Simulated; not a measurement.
Born–Oppenheimer molecular dynamics of C2H8BN (12 atoms, charge 0, multiplicity 1). It starts from a rough guess of a transition structure, not a stationary point.

These are results of an electronic-structure code, UKS LDA/STO-3G, not measurements.

```
ensemble                      : NVE (velocity Verlet)
time step                     : 0.5 fs
steps asked                   : 150
starting velocities drawn for : 100 K
seed                          : 813807
```

Frames 0.5 fs apart, positions in Å, forces in eV/Å.

Velocities at 20.0 fs (Å/ps):

```
B 3.58 4.76 11.72
N -3.22 -14.45 0.59
C -3.11 4.58 -1.53
C 2.53 13.04 -4.62
H 16.92 6.78 -30.08
H 4.91 8.84 -18.36
H 1.44 -1.90 -9.25
H 12.61 4.29 1.05
H 7.48 11.82 2.98
H -5.09 2.58 6.52
H 3.31 -46.94 -22.82
H -28.29 -45.62 9.36
```

```xyz
12
Properties=species:S:1:pos:R:3:forces:R:3 time_fs=20.0 energy_less_start_eV=-0.685 T=630
B -0.273 1.041 0.544 1.17 1.23 3.17
N -0.715 -0.288 0.180 0.45 -1.47 -0.97
C 0.279 -1.446 0.506 -1.03 1.31 -0.37
C -0.159 0.499 -1.097 -1.01 -3.45 -1.70
H 0.333 1.414 -0.932 1.51 3.72 0.66
H -1.077 1.885 0.613 -0.10 0.20 -0.09
H 0.810 1.182 1.036 -0.61 0.19 -0.13
H 0.057 -1.706 1.542 -0.02 -0.18 0.56
H -0.011 -2.282 -0.131 0.07 -0.54 -0.37
H 1.353 -1.227 0.402 0.15 0.24 -0.05
H -0.950 0.735 -1.811 -0.36 -0.29 -0.33
H 0.722 -0.001 -1.511 -0.22 -0.96 -0.38
12
Properties=species:S:1:pos:R:3:forces:R:3 time_fs=20.5 energy_less_start_eV=-0.764 T=691
B -0.272 1.044 0.551 0.85 0.78 2.77
N -0.716 -0.296 0.181 0.46 -0.74 -0.86
C 0.277 -1.444 0.505 -0.85 1.30 -0.20
C -0.158 0.505 -1.100 -0.93 -3.50 -1.59
H 0.343 1.422 -0.946 1.37 3.42 0.55
H -1.074 1.890 0.604 -0.08 0.17 -0.04
H 0.810 1.181 1.031 -0.47 0.22 -0.02
H 0.063 -1.704 1.543 -0.06 -0.19 0.53
H -0.008 -2.277 -0.130 0.02 -0.71 -0.46
H 1.351 -1.225 0.405 0.20 0.27 -0.08
H -0.948 0.711 -1.823 -0.37 -0.16 -0.25
H 0.708 -0.024 -1.507 -0.15 -0.86 -0.35
12
Properties=species:S:1:pos:R:3:forces:R:3 time_fs=21.0 energy_less_start_eV=-0.861 T=764
B -0.269 1.046 0.558 0.49 0.38 2.33
N -0.718 -0.303 0.181 0.47 -0.03 -0.75
C 0.276 -1.441 0.505 -0.67 1.21 -0.02
C -0.157 0.510 -1.102 -0.66 -3.22 -1.47
H 0.357 1.438 -0.959 1.04 2.73 0.39
H -1.072 1.895 0.595 -0.06 0.13 0.02
H 0.809 1.181 1.026 -0.28 0.25 0.10
H 0.069 -1.703 1.545 -0.10 -0.18 0.45
H -0.004 -2.273 -0.130 -0.01 -0.82 -0.51
H 1.349 -1.223 0.408 0.23 0.29 -0.11
H -0.948 0.687 -1.835 -0.33 -0.03 -0.13
H 0.693 -0.050 -1.504 -0.11 -0.69 -0.30
12
Properties=species:S:1:pos:R:3:forces:R:3 time_fs=21.5 energy_less_start_eV=-0.945 T=828
B -0.267 1.049 0.565 0.10 0.01 1.86
N -0.719 -0.311 0.181 0.46 0.66 -0.66
C 0.274 -1.438 0.504 -0.48 1.02 0.14
C -0.156 0.515 -1.105 -0.27 -2.76 -1.37
H 0.373 1.460 -0.971 0.58 1.79 0.22
H -1.070 1.901 0.585 -0.03 0.08 0.08
H 0.807 1.181 1.022 -0.07 0.27 0.24
H 0.075 -1.702 1.549 -0.12 -0.16 0.32
H 0.000 -2.272 -0.131 -0.01 -0.85 -0.50
H 1.348 -1.220 0.411 0.22 0.30 -0.13
H -0.948 0.663 -1.848 -0.27 0.10 0.02
H 0.678 -0.078 -1.501 -0.10 -0.47 -0.22
12
Properties=species:S:1:pos:R:3:forces:R:3 time_fs=22.0 energy_less_start_eV=-0.990 T=862
B -0.265 1.052 0.573 -0.30 -0.31 1.37
N -0.721 -0.318 0.180 0.43 1.33 -0.57
C 0.272 -1.435 0.503 -0.29 0.75 0.28
C -0.155 0.519 -1.109 0.15 -2.27 -1.31
H 0.390 1.487 -0.983 0.08 0.78 0.07
H -1.068 1.906 0.576 0.01 0.02 0.14
H 0.805 1.182 1.018 0.16 0.29 0.38
H 0.081 -1.701 1.553 -0.14 -0.13 0.15
H 0.004 -2.272 -0.134 0.01 -0.79 -0.42
H 1.347 -1.216 0.413 0.19 0.30 -0.15
H -0.950 0.639 -1.861 -0.18 0.24 0.19
H 0.662 -0.107 -1.499 -0.11 -0.20 -0.14
12
Properties=species:S:1:pos:R:3:forces:R:3 time_fs=22.5 energy_less_start_eV=-0.984 T=857
B -0.263 1.055 0.581 -0.68 -0.59 0.90
N -0.722 -0.325 0.180 0.40 1.96 -0.48
C 0.269 -1.432 0.502 -0.10 0.40 0.37
C -0.154 0.523 -1.113 0.53 -1.86 -1.29
H 0.408 1.516 -0.994 -0.39 -0.17 -0.05
H -1.066 1.912 0.567 0.05 -0.04 0.20
H 0.804 1.184 1.015 0.38 0.31 0.51
H 0.086 -1.701 1.558 -0.16 -0.10 -0.02
H 0.008 -2.275 -0.137 0.05 -0.66 -0.30
H 1.347 -1.212 0.415 0.14 0.30 -0.17
H -0.951 0.615 -1.873 -0.09 0.38 0.36
H 0.647 -0.136 -1.497 -0.12 0.09 -0.05
12
Properties=species:S:1:pos:R:3:forces:R:3 time_fs=23.0 energy_less_start_eV=-0.926 T=813
B -0.261 1.057 0.589 -1.03 -0.84 0.47
N -0.723 -0.332 0.180 0.35 2.54 -0.40
C 0.267 -1.429 0.501 0.10 0.00 0.43
C -0.153 0.527 -1.116 0.84 -1.57 -1.30
H 0.425 1.544 -1.005 -0.79 -0.99 -0.14
H -1.064 1.917 0.559 0.08 -0.11 0.27
H 0.803 1.186 1.013 0.56 0.32 0.62
H 0.091 -1.701 1.562 -0.17 -0.06 -0.20
H 0.012 -2.279 -0.141 0.11 -0.48 -0.14
H 1.347 -1.207 0.417 0.06 0.29 -0.17
H -0.953 0.593 -1.884 0.01 0.52 0.53
H 0.631 -0.165 -1.496 -0.13 0.39 0.03
12
Properties=species:S:1:pos:R:3:forces:R:3 time_fs=23.5 energy_less_start_eV=-0.829 T=739
B -0.259 1.060 0.597 -1.30 -1.06 0.08
N -0.724 -0.338 0.179 0.30 3.07 -0.32
C 0.265 -1.425 0.501 0.31 -0.42 0.44
C -0.152 0.530 -1.121 1.05 -1.42 -1.31
H 0.439 1.570 -1.017 -1.09 -1.64 -0.20
H -1.062 1.923 0.551 0.12 -0.16 0.33
H 0.803 1.190 1.012 0.68 0.31 0.70
H 0.095 -1.701 1.567 -0.18 -0.03 -0.35
H 0.016 -2.284 -0.146 0.16 -0.26 0.04
H 1.347 -1.201 0.418 -0.02 0.28 -0.18
H -0.955 0.571 -1.894 0.09 0.65 0.67
H 0.615 -0.193 -1.494 -0.12 0.67 0.10
12
Properties=species:S:1:pos:R:3:forces:R:3 time_fs=24.0 energy_less_start_eV=-0.712 T=650
B -0.257 1.062 0.606 -1.48 -1.25 -0.25
N -0.725 -0.344 0.179 0.24 3.56 -0.24
C 0.263 -1.422 0.500 0.51 -0.82 0.43
C -0.151 0.533 -1.125 1.18 -1.36 -1.31
H 0.452 1.592 -1.029 -1.31 -2.14 -0.24
H -1.060 1.927 0.544 0.14 -0.21 0.38
H 0.806 1.194 1.014 0.73 0.30 0.73
H 0.099 -1.701 1.570 -0.20 0.00 -0.47
H 0.021 -2.289 -0.150 0.21 -0.03 0.22
H 1.347 -1.195 0.419 -0.11 0.26 -0.18
H -0.956 0.551 -1.903 0.16 0.78 0.79
H 0.599 -0.220 -1.492 -0.08 0.93 0.14
12
Properties=species:S:1:pos:R:3:forces:R:3 time_fs=24.5 energy_less_start_eV=-0.594 T=559
B -0.256 1.064 0.614 -1.56 -1.42 -0.51
N -0.726 -0.349 0.178 0.17 3.99 -0.16
C 0.261 -1.419 0.500 0.72 -1.19 0.38
C -0.150 0.535 -1.130 1.24 -1.38 -1.28
H 0.461 1.609 -1.042 -1.46 -2.50 -0.26
H -1.057 1.932 0.538 0.16 -0.25 0.42
H 0.810 1.198 1.017 0.70 0.27 0.73
H 0.103 -1.701 1.572 -0.21 0.02 -0.55
H 0.026 -2.295 -0.154 0.25 0.18 0.38
H 1.347 -1.188 0.419 -0.19 0.24 -0.18
H -0.957 0.534 -1.909 0.19 0.89 0.87
H 0.582 -0.244 -1.489 -0.02 1.14 0.16
12
Properties=species:S:1:pos:R:3:forces:R:3 time_fs=25.0 energy_less_start_eV=-0.493 T=481
B -0.255 1.065 0.622 -1.54 -1.58 -0.71
N -0.727 -0.354 0.178 0.11 4.36 -0.09
C 0.259 -1.416 0.500 0.92 -1.49 0.32
C -0.148 0.538 -1.135 1.24 -1.44 -1.22
H 0.466 1.620 -1.056 -1.53 -2.73 -0.27
H -1.054 1.936 0.533 0.16 -0.27 0.46
H 0.816 1.204 1.022 0.58 0.23 0.69
H 0.106 -1.701 1.573 -0.23 0.04 -0.59
H 0.032 -2.300 -0.157 0.27 0.36 0.50
H 1.346 -1.180 0.419 -0.25 0.21 -0.17
H -0.958 0.518 -1.914 0.20 0.99 0.91
H 0.565 -0.266 -1.487 0.08 1.31 0.16
12
Properties=species:S:1:pos:R:3:forces:R:3 time_fs=25.5 energy_less_start_eV=-0.420 T=425
B -0.255 1.067 0.630 -1.43 -1.71 -0.85
N -0.728 -0.358 0.177 0.04 4.68 -0.01
C 0.258 -1.413 0.499 1.11 -1.72 0.25
C -0.146 0.540 -1.140 1.18 -1.53 -1.12
H 0.468 1.624 -1.070 -1.54 -2.84 -0.26
H -1.050 1.939 0.529 0.14 -0.28 0.48
H 0.823 1.210 1.028 0.39 0.18 0.61
H 0.108 -1.701 1.572 -0.24 0.04 -0.58
H 0.038 -2.305 -0.159 0.28 0.50 0.59
H 1.345 -1.172 0.419 -0.30 0.19 -0.16
H -0.958 0.504 -1.916 0.17 1.08 0.90
H 0.549 -0.284 -1.484 0.20 1.41 0.13
```

Of the whole run (75 fs, mean temperature of the second half 1437 K): The conserved energy stayed within 0.64 meV per atom of its start (net change -0.28 meV per atom), so the integration is sound. The system heated up, since it started high on the potential surface and ran downhill. A run of 0.075 ps of so small a system gives no equilibrium averages. The orbitals stay closed-shell, which can raise the energy where a bond breaks towards radicals; this wasn't checked here. Limits of this set-up: minimal basis.

The run took 3.2 min on 1 thread of Arm Neoverse V2, on a shared host, peak memory 0.09 GiB.
